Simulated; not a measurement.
Species: La I. Configuration: [Xe] 5d1 6s2.

All-electron calculation, Dirac Kohn-Sham, B86b exchange with PBE correlation, spin-unpolarised, spherical densities, finite nucleus; open shells are shared between the two j in proportion to 2j + 1; Fermi nuclear charge, rms radius 4.855 fm. Program: a radial shooting solver on a logarithmic mesh with Libxc functionals.

Energy parts (hartree):
part                       energy
total                  -8497.9808
kinetic                 9093.5476
electron-nucleus      -20673.1729
Hartree                 3286.3802
exchange-correlation    -204.7356

Orbitals (lengths in bohr, moments of r in powers of bohr; r(max) is where P^2 peaks; r(90%) holds 90 % of the orbital's charge):
| orbital | occ. | eigenvalue (hartree) | r(max) | <r> | r(90%) | <r^2> |
|---|---|---|---|---|---|---|
| 1s1/2 | 2 | -1422.920 | 0.01607 | 0.02507 | 0.0452 | 0.0008537 |
| 2s1/2 | 2 | -226.4252 | 0.09108 | 0.1070 | 0.166 | 0.01356 |
| 2p1/2 | 2 | -213.5480 | 0.06950 | 0.08990 | 0.148 | 0.009959 |
| 2p3/2 | 4 | -198.3630 | 0.07466 | 0.09600 | 0.156 | 0.01123 |
| 3s1/2 | 2 | -48.43224 | 0.2606 | 0.2848 | 0.419 | 0.09282 |
| 3p1/2 | 2 | -43.00162 | 0.2472 | 0.2747 | 0.413 | 0.08768 |
| 3p3/2 | 4 | -40.04207 | 0.2585 | 0.2867 | 0.430 | 0.09531 |
| 3d3/2 | 4 | -30.52852 | 0.2083 | 0.2577 | 0.404 | 0.07845 |
| 3d5/2 | 6 | -29.89543 | 0.2114 | 0.2615 | 0.409 | 0.08062 |
| 4s1/2 | 2 | -9.78191 | 0.6087 | 0.6542 | 0.940 | 0.4829 |
| 4p1/2 | 2 | -7.78340 | 0.6192 | 0.6746 | 0.981 | 0.5176 |
| 4p3/2 | 4 | -7.15405 | 0.6432 | 0.7015 | 1.02 | 0.5594 |
| 4d3/2 | 4 | -3.87764 | 0.6674 | 0.7620 | 1.15 | 0.6736 |
| 4d5/2 | 6 | -3.76838 | 0.6753 | 0.7717 | 1.16 | 0.6906 |
| 5s1/2 | 2 | -1.42894 | 1.410 | 1.558 | 2.24 | 2.725 |
| 5p1/2 | 2 | -0.88720 | 1.542 | 1.750 | 2.55 | 3.468 |
| 5p3/2 | 4 | -0.79508 | 1.608 | 1.830 | 2.67 | 3.797 |
| 6s1/2 | 2 | -0.13586 | 3.819 | 4.416 | 6.46 | 22.05 |
| 5d3/2 | 0.4 | -0.11817 | 2.194 | 2.963 | 4.73 | 10.58 |
| 5d5/2 | 0.6 | -0.11128 | 2.233 | 3.030 | 4.84 | 11.08 |

The highest occupied level is 5d5/2 at -3.028 eV. Summed over all electrons, <r^2> = 95.26 bohr^2, which gives a Langevin (diamagnetic) susceptibility term of -75.4 x 10^-6 cm^3/mol. The electron density at the nucleus is 3.518e+05 e/bohr^3. The density falls to 0.001 e/bohr^3 at r = 5.48 bohr. For comparison, the ionisation energy in NIST's Atomic Spectra Database is 5.577 eV (measured). In exact Kohn-Sham theory the highest level is minus the ionisation energy, but local and semilocal functionals leave it too shallow, through self-interaction and a potential that decays too fast; potentials with the right tail come closer.

Beside tabulated values, note that spin-unpolarised runs miss the spin-polarisation part of the exchange energy of open shells.

The calculation behind this needed 0.13 s on one thread (processor not recorded).
